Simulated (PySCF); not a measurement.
Rf⁸⁰⁺: ionisation energy

Rf⁸⁰⁺ [Ar] 3d6 (5D) → Rf⁸¹⁺ [Ar] 3d5 (6S), as a difference of total energies. Computed with PySCF 2.14 in an uncontracted even-tempered set (16 s from 30 bohr⁻², ratio 2.5; 13 p from 38 bohr⁻², ratio 2.5; 7 d from 38 bohr⁻², ratio 2.5; 4 f from 140 bohr⁻², ratio 2.7; 3 g from 210 bohr⁻², ratio 2.7), with the spin-free X2C one-electron Hamiltonian (Gaussian nucleus). Correlated levels: outer shells: [Ne] frozen; virtual orbitals above 40 to 60 times the deepest correlated orbital energy dropped. The calculations carry no spin-orbit coupling.

```json
{"method": "UHF", "ionisation energy (eV)": "11103.6"}
{"method": "MP2 (outer shells)", "ionisation energy (eV)": "11104.9"}
{"method": "SCS-MP2 (outer shells)", "ionisation energy (eV)": "11105.2"}
{"method": "CCSD (outer shells)", "ionisation energy (eV)": "11104.9"}
{"method": "CCSD(T) (outer shells)", "ionisation energy (eV)": "11104.9"}
```

Spin-orbit coupling is strong in these open shells (close to jj coupling). The scalar numbers leave it out and a first-order estimate fails, so it can dominate the gap to the real levels.

Breit and QED terms and the two-electron picture change are absent.

For comparison: 10980 ± 150 eV (theoretical estimate listed by NIST; NIST Atomic Spectra Database, ionization energies).
